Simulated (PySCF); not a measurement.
Work out the structure from these simulated measurements.

Formula: C5H8OSi.

| Item | Value |
| --- | --- |
| UV, strongest line | among the 10 lowest singlet transitions: S2 at 5.77 eV (215 nm, f = 0.230) [TDDFT wB97X-D/def2-SVPD] |
| Rotational structure | rotational constants A, B, C: 6.229, 0.937, 0.827 GHz [PBE0-D3(BJ)/def2-SVP] |
| Dipole | 0.81 D [wB97X-D/def2-SVPD] |
| Polarisability | 91.9 au [wB97X-D/def2-SVPD] |
| Valence photoelectron | vertical ionisation energy: 9.06 eV [ΔSCF wB97X-D/def2-SVPD] |
| 13C NMR | chemical shifts (computed TMS as zero) by class: 135.4 (1 C), 131.7 (1 C), 88.0 (1 C), 84.0 (1 C), 69.7 (1 C) ppm [GIAO PBE0/pcSseg-1] |
| NMR, other nuclei | isotropic shieldings of nuclei other than C and H, by class: 321 (1 O), 381 (1 Si) ppm [GIAO PBE0/pcSseg-1] |

Gas-phase values; electronic properties from PySCF, density fitting. Levels stand in brackets. The structure is a single PBE0-D3(BJ)/def2-SVP conformer in the gas phase; no vibrational or solvent corrections. NMR classes are plain means over equivalent atoms (diastereotopic ones count apart unless rotation or inversion swaps them), as if these changed places fast.

Question: Propose a structure and show how it fits.

Answer: Numbering: `[CH:1]#[C:2][C:3](=[CH2:4])[CH2:5][O:6][SiH3:7]`. Its formula, C5H8OSi, gives 3 degrees of unsaturation: 0 rings and 3 π bonds in the structure found. 5 carbons fall into 5 classes; from least to most shielded: fully substituted alkene carbon [C3] (135.4 ppm), terminal =CH2 carbon [C4] (131.7 ppm), terminal alkyne carbon [C1] (88.0 ppm), alkyne carbon [C2] (84.0 ppm), sp3 carbon bound to oxygen [C5] (69.7 ppm). The other shieldings belong to: 321 ppm, silyl ether oxygen [O6]; 381 ppm, oxygen-bound silicon [Si7]. The first electron is taken from the HOMO, whose largest Löwdin shares are 0.27 on the terminal =CH2 carbon, 0.22 on the terminal alkyne carbon, 0.21 on the fully substituted alkene carbon and 0.18 on the alkyne carbon. By its constants the optimised geometry is an asymmetric top. Structure: `C#CC(=C)CO[SiH3]`. Computed isomers that give other values at the same levels: `CC#C/C=C\O[SiH3]` (13C chemical shifts (computed TMS as zero) by class: 159.9 (1 C), 98.1 (1 C), 92.6 (1 C), 80.0 (1 C), 5.9 (1 C) ppm); `CC#C/C=C/O[SiH3]` (13C chemical shifts (computed TMS as zero) by class: 164.6 (1 C), 95.3 (1 C), 93.2 (1 C), 79.8 (1 C), 5.7 (1 C) ppm); `COC1=CC=C[SiH2]1` (13C chemical shifts (computed TMS as zero) by class: 179.3 (1 C), 159.7 (1 C), 116.4 (1 C), 113.1 (1 C), 56.5 (1 C) ppm). The assignments are read from this structure; whether some other isomer fits the data as well wasn't checked.

Conformer computed: `[CH:1]#[C:2][C:3](=[CH2:4])[CH2:5][O:6][SiH3:7]`: C2–C3–C5–O6 180°, C3–C5–O6–Si7 173°.

Wall times with 15 atoms in the input: PBE0/pcSseg-1 NMR shielding (4 runs), 66 to 78 s each; PBE0-D3(BJ)/def2-SVP geometry optimisation, 2.9 min; TDDFT wB97X-D/def2-SVPD, 6.6 min. They ran on one thread of Intel Xeon at 2.5 GHz. This isn't a like-for-like benchmark. The hosts were shared with other jobs, which can slow a run.
